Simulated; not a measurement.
A set of 12 reactions (ligand exchange), with CCSD(T)/CBS values in kJ/mol:

```tsv
reaction	ΔE
`[CH3][AlH][SiH2][SbH2]` + H₂Se → `[CH3][AlH][SiH2][SeH]` + `[SbH3]`	-0.7
`OC[SiH](F)S` + NH₃ → `N[SiH](F)S` + CH₃OH	-79.7
`B[SiH](O)[SiH3]` + H–F → `B[SiH](O)F` + SiH₄	-147.5
`OC[SiH](F)S` + H₂S → `F[SiH](S)S` + CH₃OH	-69.2
`O[SiH](F)NBS` + `O[SiH2]F` → `O[SiH](F)O[SiH2]F` + `NBS`	-67.7
`[OH][Mg][SH]` + CH₃SH → `C[S][Mg][OH]` + H₂S	19.1
`C[SiH](F)[GeH3]` + `BBO` → `BBO[SiH](C)F` + GeH₄	-102.5
`C=C[Si](O)(Cl)Cl` + `O[SiH3]` → `C=C[Si](O)(Cl)O[SiH3]` + HCl	-30.3
`BN(C)[SiH3]` + `BN[SiH2]F` → `BN([SiH3])[SiH2]F` + `BNC`	-4.1
`BBC` + `[NH2][Al]([F])[SH]` → `B[NH][Al]([F])[SH]` + `BC`	-131.1
`[OH][GeH2][SH]` + HCl → `[SH][GeH2][Cl]` + H₂O	-43.9
`[Br][InH2]` + `CNC` → `C[N](C)[InH2]` + HBr	123.2
```

Isolated molecules relaxed with PBE0-D4/def2-TZVP; ΔE leaves out vibrations. CBS: MP2 limit from def2 TZ/QZ plus the TZ coupled-cluster correction, frozen cores. This one scheme is used for every species. Functionals use def2-TZVPP. B3LYP here is the variant with VWN-RPA as its local correlation; programs differ in this. def2 core potentials past Kr. For Br, Ge, In, Mg, Sb, Se outer-core shells are correlated without core-valence functions, which leaves a few kJ/mol of doubt a bond. Scalar relativity is left out up to krypton. Each species was taken in one conformer, which may not be the lowest. Close contacts that the SMILES don't draw, and that count in the energies: H···Al 2.02 Å in `B[NH][Al]([F])[SH]`.

Problem. Give the mean, mean absolute and largest difference (level minus CCSD(T)/CBS, kJ/mol) for: r2SCAN-D4, PBE0-D4, B3LYP-D4, ωB97X-V, ωB97M-V, B2PLYP, PBE, r2SCAN, MP2/def2-TZVPP, SCS-MP2/def2-TZVPP, CCSD/def2-TZVPP, CCSD(T)/def2-TZVPP, HF/CBS(def2), CCSD/CBS(def2). (Best estimate.)

Solution. The program gave:
| level | mean | mean absolute | largest |
| --- | --- | --- | --- |
| r2SCAN-D4 | 2.5 | 2.5 | 7.7 |
| PBE0-D4 | 5.2 | 6.0 | 18.4 |
| B3LYP-D4 | 0.5 | 2.6 | 7.9 |
| ωB97X-V | 1.0 | 3.6 | -10.7 |
| ωB97M-V | 0.5 | 2.9 | 9.7 |
| B2PLYP | -1.0 | 4.2 | -11.7 |
| PBE | 7.7 | 7.7 | 22.4 |
| r2SCAN | 2.5 | 2.6 | 9.2 |
| MP2/def2-TZVPP | -1.7 | 3.0 | -7.4 |
| SCS-MP2/def2-TZVPP | -3.2 | 4.3 | -15.5 |
| CCSD/def2-TZVPP | -1.4 | 4.0 | -11.1 |
| CCSD(T)/def2-TZVPP | -0.6 | 2.5 | 5.4 |
| HF/CBS(def2) | -8.0 | 18.9 | 45.6 |
| CCSD/CBS(def2) | -0.9 | 2.9 | 7.0 |

The largest T1 diagnostic in the set is 0.017, for `C[N](C)[InH2]` (customary mark 0.02).

CCSD(T)/CBS is a level of theory with its own doubt, and the functionals carry their triple-zeta basis error, so these figures describe this set and don't rank the functionals.

Wall-clock times of runs on species here (2 to 14 atoms): PBE0-D4/def2-TZVPP single point (44 runs), 0.15 to 12 s each on 2 to 4 threads, plus one NVIDIA H100 GPU for 2 of the runs; wB97X-V/def2-TZVPP single point (44 runs), 0.4 to 14 s each on 2 to 4 threads, plus one NVIDIA H100 GPU for 2 of the runs; wB97M-V/def2-TZVPP single point (44 runs), 0.55 to 21 s each on 2 to 4 threads, plus one NVIDIA H100 GPU for 2 of the runs; PBE0-D4/def2-TZVP vibrational analysis (41 runs), 0.8 s to 3.8 min each on 2 to 4 threads, plus one NVIDIA H100 GPU for one of the runs. They ran on various AMD EPYC, Arm Neoverse and Intel Xeon processors (where recorded). Some hosts and some GPUs were shared, and the program was a development build.
